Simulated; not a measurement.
Values are calculated unless marked as measured or tabulated.
Problem. Species: Fr84+. Configuration: [He] 2s1 (the NIST ground configuration). Level of theory: Dirac Kohn-Sham, LDA (Slater exchange, Perdew-Zunger correlation), spin-unpolarised, spherical densities, point nucleus (a radial shooting solver on a logarithmic mesh with Libxc functionals). Some entries of the table are withheld. Estimate them.

orbital,occ.,eigenvalue (eV),<1/r> (bohr^-1),<r^2> (bohr^2)
1s1/2,2,-113088.8,111.9,(1)
2s1/2,1,(2),(3),0.004165
2p1/2,0,(4),29.11,0.002839
2p3/2,0,(5),22.44,0.003839
3s1/2,0,-12189.12,12.13,0.02229
3d3/2,0,-11118.29,10.07,0.01592
3d5/2,0,-10869.72,9.624,0.01696

Solution. 
(1) 1s1/2 <r^2> (bohr^2): 0.0003025
(2) 2s1/2 eigenvalue (eV): -28555.41
(3) 2s1/2 <1/r> (bohr^-1): 29.27
(4) 2p1/2 eigenvalue (eV): -28313.38
(5) 2p3/2 eigenvalue (eV): -25049.49

The calculation behind this took 0.04 s on one thread of Arm Neoverse N1. The host was shared with other jobs, which can slow a run.
